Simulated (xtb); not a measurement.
Cl$_{2}$F$_{4}$Ga$_{2}$, charge -1, doublet, at a GFN2-xTB geometry of the parent state (such geometries of metal compounds can be far from the true shape) (a state made from the parent by changing its charge; the spin is typed, not shown lowest); GFN2-xTB (xtb 6.7.1).

Here is a job for xtb.
```
$ xtb mol.xyz --gfn 2 --chrg -1 --uhf 1 --json

# file mol.xyz
8

Ga     1.48853593    -0.00140692    -0.00941002
Ga    -1.48853593     0.00140692     0.00941002
Cl     0.00163966     1.67292292     0.00924832
F      2.46114585    -0.02111287     1.43230365
F      2.44287632     0.01647775    -1.46330522
Cl    -0.00163966    -1.67292292    -0.00924832
F     -2.44285519     0.00508666     1.46342443
F     -2.46116699    -0.00045154    -1.43242286
```

Task: Predict the main parts of the log of this xtb run.

Result: 
```
   ID    Z sym.   atoms
    1   31 Ga     1, 2
    2   17 Cl     3, 6
    3    9 F      4, 5, 7, 8

           -------------------------------------------------
          |                Calculation Setup                |
           -------------------------------------------------

molecular fragmentation (1/2 indicates fragments):
11111112
# atoms in fragment 1/2:     7     1
 fragment masses (1/2) :      267.35       19.00
CMA distance (Bohr)    :   5.764
constraining FC (au)   :  0.0500

           -------------------------------------------------
          |                 G F N 2 - x T B                 |
           -------------------------------------------------

          ...................................................
          :                      SETUP                      :
          :.................................................:
          :  # basis functions                  56          :
          :  # atomic orbitals                  52          :
          :  # shells                           20          :
          :  # electrons                        49          :
          :  max. iterations                   250          :
          :  Hamiltonian                  GFN2-xTB          :
          :  restarted?                      false          :
          :  GBSA solvation                  false          :
          :  PC potential                    false          :
          :  electronic temp.          300.0000000     K    :
          :  accuracy                    1.0000000          :
          :  -> integral cutoff          0.2500000E+02      :
          :  -> integral neglect         0.1000000E-07      :
          :  -> SCF convergence          0.1000000E-05 Eh   :
          :  -> wf. convergence          0.1000000E-03 e    :
          :  Broyden damping             0.4000000          :
          :  net charge                         -1          :
          :  unpaired electrons                  1          :
          ...................................................

 iter      E             dE          RMSdq      gap      omega  full diag
   1    -30.9736174 -0.309736E+02  0.166E+01    0.32       0.0  T
   2    -31.0428588 -0.692414E-01  0.116E+01    0.02       1.0  T
   3    -31.0441749 -0.131614E-02  0.236E+00    0.04       1.0  T
   4    -31.0444471 -0.272146E-03  0.462E-01    0.03       1.0  T
   5    -31.0444963 -0.492086E-04  0.328E-01    0.03       1.0  T
   6    -31.0445141 -0.178154E-04  0.191E-01    0.02       1.0  T
   7    -31.0443986  0.115464E-03  0.165E-01    0.02       1.0  T
   8    -31.0443741  0.245417E-04  0.177E-01    0.02       1.0  T
   9    -31.0445291 -0.155030E-03  0.962E-02    0.02       1.0  T
  10    -31.0445330 -0.390015E-05  0.251E-02    0.02       1.4  T
  11    -31.0445335 -0.436658E-06  0.706E-03    0.02       5.0  T
  12    -31.0445335 -0.223011E-07  0.282E-03    0.02      12.5  T
  13    -31.0445335 -0.354669E-08  0.323E-04    0.02     109.6  T
  14    -31.0445335 -0.251887E-11  0.961E-05    0.02     368.0  T

   *** convergence criteria satisfied after 14 iterations ***

         :::::::::::::::::::::::::::::::::::::::::::::::::::::
         ::                     SUMMARY                     ::
         :::::::::::::::::::::::::::::::::::::::::::::::::::::
         :: total energy             -31.025323816418 Eh    ::
         :: gradient norm              0.106237051483 Eh/a0 ::
         :: HOMO-LUMO gap              0.015472129604 eV    ::
         ::.................................................::
         :: SCC energy               -31.044525113909 Eh    ::
         :: -> isotropic ES            0.175673929809 Eh    ::
         :: -> anisotropic ES         -0.006334990267 Eh    ::
         :: -> anisotropic XC         -0.003540803578 Eh    ::
         :: -> dispersion             -0.008766499919 Eh    ::
         :: repulsion energy           0.019201297491 Eh    ::
         :: add. restraining           0.000000000000 Eh    ::
         :: total charge              -1.000000000000 e     ::
         :::::::::::::::::::::::::::::::::::::::::::::::::::::

           -------------------------------------------------
          |                Property Printout                |
           -------------------------------------------------

    * Orbital Energies and Occupations

         #    Occupation            Energy/Eh            Energy/eV
      -------------------------------------------------------------
         1        2.0000           -0.9704521             -26.4073
       ...           ...                  ...                  ...
        13        2.0000           -0.3601661              -9.8006
        14        2.0000           -0.3601010              -9.7988
        15        2.0000           -0.3592523              -9.7758
        16        2.0000           -0.3574186              -9.7259
        17        2.0000           -0.3521331              -9.5820
        18        2.0000           -0.3490231              -9.4974
        19        2.0000           -0.3457604              -9.4086
        20        2.0000           -0.3455978              -9.4042
        21        2.0000           -0.3448539              -9.3840
        22        2.0000           -0.3395622              -9.2400
        23        2.0000           -0.3385641              -9.2128
        24        2.0000           -0.3345770              -9.1043
        25        0.5743           -0.0964686              -2.6250 (HOMO)
        26        0.4257           -0.0959000              -2.6096 (LUMO)
        27                          0.0622643               1.6943
        28                          0.0779546               2.1213
        29                          0.0787456               2.1428
        30                          0.0800982               2.1796
        31                          0.1007610               2.7418
        32                          0.1050148               2.8576
        33                          0.1076293               2.9287
        34                          0.1085329               2.9533
        35                          0.1164303               3.1682
        36                          0.1184513               3.2232
       ...                                ...                  ...
        52                          1.5899088              43.2636
      -------------------------------------------------------------
                  HL-Gap            0.0005686 Eh            0.0155 eV
             Fermi-level           -0.1558536 Eh           -4.2410 eV

     #   Z          covCN         q      C6AA      α(0)
     1  31 Ga       3.457     0.124   215.595    32.928
     2  31 Ga       3.457     0.124   215.595    32.928
     3  17 Cl       1.569    -0.035   100.292    15.322
     4   9 F        0.693    -0.294    12.272     4.136
     5   9 F        0.693    -0.294    12.272     4.136
     6  17 Cl       1.569    -0.035   100.292    15.322
     7   9 F        0.693    -0.294    12.272     4.136
     8   9 F        0.693    -0.294    12.272     4.136

 Mol. C6AA /au·bohr⁶  :       3821.265506
 Mol. C8AA /au·bohr⁸  :     238787.182503
 Mol. α(0) /au        :        113.042877

Wiberg/Mayer (AO) data.
largest (>0.10) Wiberg bond orders for each atom

 ---------------------------------------------------------------------------
     #   Z sym  total        # sym  WBO       # sym  WBO       # sym  WBO
 ---------------------------------------------------------------------------
     1  31 Ga   3.544 --     4 F    1.069     5 F    1.069     6 Cl   0.665
                             3 Cl   0.665
     2  31 Ga   3.544 --     8 F    1.069     7 F    1.069     3 Cl   0.665
                             6 Cl   0.665
     3  17 Cl   1.552 --     2 Ga   0.665     1 Ga   0.665
     4   9 F    1.177 --     1 Ga   1.069
     5   9 F    1.177 --     1 Ga   1.069
     6  17 Cl   1.552 --     2 Ga   0.665     1 Ga   0.665
     7   9 F    1.177 --     2 Ga   1.069
     8   9 F    1.177 --     2 Ga   1.069
 ---------------------------------------------------------------------------

Topologies differ in total number of bonds
Writing topology from bond orders to xtbtopo.mol

molecular dipole:
                 x           y           z       tot (Debye)
 q only:       -0.000       0.000       0.000
   full:       -0.000      -0.000       0.000       0.000
molecular quadrupole (traceless):
                xx          xy          yy          xz          yz          zz
 q only:      -18.566       0.032      15.370       0.138       0.067       3.196
  q+dip:      -25.901       0.042      17.751       0.215       0.053       8.149
   full:      -21.062       0.037      17.420       0.156       0.076       3.642

           -------------------------------------------------
          | TOTAL ENERGY              -31.025323816418 Eh   |
          | GRADIENT NORM               0.106237051483 Eh/α |
          | HOMO-LUMO GAP               0.015472129604 eV   |
           -------------------------------------------------

normal termination of xtb
```
